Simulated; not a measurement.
Es, 99 electrons, occupied as [Rn] 5f11 7s2. Method: Dirac Kohn-Sham, PBEsol, spin-unpolarised, spherical densities, point nucleus; open shells are shared between the two j in proportion to 2j + 1; computed with a radial shooting solver on a logarithmic mesh with Libxc functionals.

Unscreened Slater integrals over Kohn-Sham orbitals (hartree). Large and small components are both included.

\begin{tabular}{lr}
integral & value \\ \hline
F0(5f7/2,5f7/2) & 0.77576 \\
F2(5f7/2,5f7/2) & 0.37570 \\
F4(5f7/2,5f7/2) & 0.24289 \\
F6(5f7/2,5f7/2) & 0.17757 \\
F0(5f7/2,7s1/2) & 0.29852 \\
G3(5f7/2,7s1/2) & 0.016187 \\
F0(5f7/2,5f5/2) & 0.79129 \\
F2(5f7/2,5f5/2) & 0.38429 \\
F4(5f7/2,5f5/2) & 0.24879 \\
G2(5f7/2,5f5/2) & 0.38365 \\
G4(5f7/2,5f5/2) & 0.24846 \\
G6(5f7/2,5f5/2) & 0.18178 \\
F0(5f7/2,6p3/2) & 0.59724 \\
F2(5f7/2,6p3/2) & 0.25283 \\
G2(5f7/2,6p3/2) & 0.16364 \\
G4(5f7/2,6p3/2) & 0.11956 \\
F0(7s1/2,7s1/2) & 0.23362 \\
F0(7s1/2,5f5/2) & 0.29951 \\
G3(7s1/2,5f5/2) & 0.014505 \\
F0(7s1/2,6p3/2) & 0.28974 \\
G1(7s1/2,6p3/2) & 0.034504 \\
F0(5f5/2,5f5/2) & 0.80758 \\
F2(5f5/2,5f5/2) & 0.39372 \\
F4(5f5/2,5f5/2) & 0.25535 \\
F0(5f5/2,6p3/2) & 0.60412 \\
F2(5f5/2,6p3/2) & 0.25086 \\
G2(5f5/2,6p3/2) & 0.15595 \\
G4(5f5/2,6p3/2) & 0.11498 \\
F0(6p3/2,6p3/2) & 0.52440 \\
F2(6p3/2,6p3/2) & 0.28431 \\
\end{tabular}

The run behind this took 0.31 s (wall time) on one thread (processor not recorded).
